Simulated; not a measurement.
`OBC(F)S`. Charge 0, multiplicity 1.

Cartesian coordinates in Å:
```
O -1.582 1.170 0.591
B -0.973 -0.023 0.567
C 0.513 -0.116 0.013
F 0.985 1.173 -0.275
S 0.555 -1.173 -1.431
H -1.011 1.867 0.241
H -1.553 -0.984 0.974
H 1.184 -0.531 0.771
H 1.882 -1.382 -1.450
```

**Question.** What are the harmonic wavenumbers in cm⁻¹ at PBE0-D4/def2-TZVP (finite differences of forces, unscaled)? (An estimate is asked.)

**Answer.** The program gave: 84, 218, 246, 296, 383, 570, 671, 764, 825, 889, 964, 1019, 1024, 1169, 1228, 1305, 1429, 2654, 2700, 3078, 3795.

**Question.** Is this a minimum?

**Answer.** Yes, all 21 modes are real.

**Question.** Give the ideal-gas thermochemistry at 298.15 K and 1 bar (rigid rotor, harmonic oscillator; point group C1, symmetry number 1).

**Answer.** Zero-point energy 151.4 kJ/mol; H(298) − E = 169.8 kJ/mol; entropy 326.1 J/(mol·K), of which translation 165.5, rotation 111.1, vibration 49.5; G(298) − E = 72.6 kJ/mol. Modes under 100 cm⁻¹ are hindered rotations or soft bends, so the harmonic entropy is rough.

Wall times of runs on this molecule (9 atoms): PBE0-D4/def2-TZVP relaxation, 34 s; PBE0-D4/def2-TZVP vibrational analysis, 2.6 min. They ran on 2 threads of Arm Neoverse V2. The hosts were shared, so the times are rough. The program was a development build.
